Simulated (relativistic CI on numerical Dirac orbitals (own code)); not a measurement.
Calculated at this level of theory: Dirac-Coulomb-Breit CI, orbitals from a KLI potential per configuration, a model potential for QED, unscaled Slater integrals (own radial code, finite nucleus).

Configurations in the expansion (outside the closed core 1s2): 2s2.2p3, 2s.2p4, 2p5, 2s2.2p2.3s, 2s2.2p2.3p, 2p4.3s, 2s2.2p2.3d, 2p4.3p, 2p4.3d, 2s.2p3.3s, 2s.2p3.3p, 2s.2p3.3d, 2s2.2p2.4s, 2s2.2p2.4p, 2s2.2p2.4d, 2s2.2p2.4f, 2s2.2p.3s2, 2s2.2p.3s.3p, 2s2.2p.3s.3d, 2s2.2p2.5s, 2s2.2p.3p2, 2s2.2p2.5p, 2s2.2p2.5d, 2s2.2p2.5f, 2s2.2p2.5g, 2s2.2p.3p.3d, 2s.2p3.4s, 2s.2p3.4p, 2s.2p2.3s2, 2s2.2p.3d2, 2s.2p3.4d, 2s.2p3.4f, 2s.2p2.3s.3p, 2s.2p2.3s.3d, 2s.2p2.3p2, 2s.2p2.3p.3d. Levels of other configurations are missing.

At this charge energies of transitions that change n are usually good to better than 1 %, and those within a shell (Δn = 0) to a few per cent.

Outline of the computed level scheme of Cm XC. Lowest level of each configuration: 2s2.2p3 2P°_3/2 at 0.0 eV; 2s.2p4 4P_5/2 at 5426.5 eV; 2p5 2P°_3/2 at 11114.1 eV; 2s2.2p2.3s 4P_1/2 at 14595.4 eV; 2s2.2p2.3p 2P°_1/2 at 14759.3 eV; 2s2.2p2.3d 2D_3/2 at 16336.1 eV; 2s.2p3.3s 4P°_5/2 at 20000.2 eV; 2s.2p3.3p 2D_5/2 at 20175.9 eV; 2s2.2p2.4s 4P_1/2 at 21247.1 eV.

Some strong electric-dipole decays among the lowest 45 levels: 2s2.2p2.3d 2D_5/2 → 2s2.2p3 2P°_3/2 (4.4e+15 s⁻¹); 2s.2p3.3p 2P_1/2 → 2s2.2p3 2P°_3/2 (1.7e+15 s⁻¹); 2s.2p3.3p 2D_5/2 → 2s2.2p3 2P°_3/2 (1.7e+15 s⁻¹); 2s.2p3.3p 2D_3/2 → 2s2.2p3 2P°_3/2 (1.1e+15 s⁻¹); 2s2.2p2.3s 4P_1/2 → 2s2.2p3 2P°_3/2 (9.3e+14 s⁻¹); 2s2.2p2.3s 2P_1/2 → 2s2.2p3 4S°_3/2 (7.8e+14 s⁻¹); 2s2.2p2.3d 2D_3/2 → 2s2.2p3 2P°_3/2 (7.5e+14 s⁻¹); 2s.2p3.3s 2P°_3/2 → 2s.2p4 4P_5/2 (7.0e+14 s⁻¹).

LS names give the leading component of a level, which can be under half, so a name can repeat, a term be missing and a line seem to break the LS rules.

Time and hardware: the run behind this needed 1.9 s on one thread (processor not recorded).
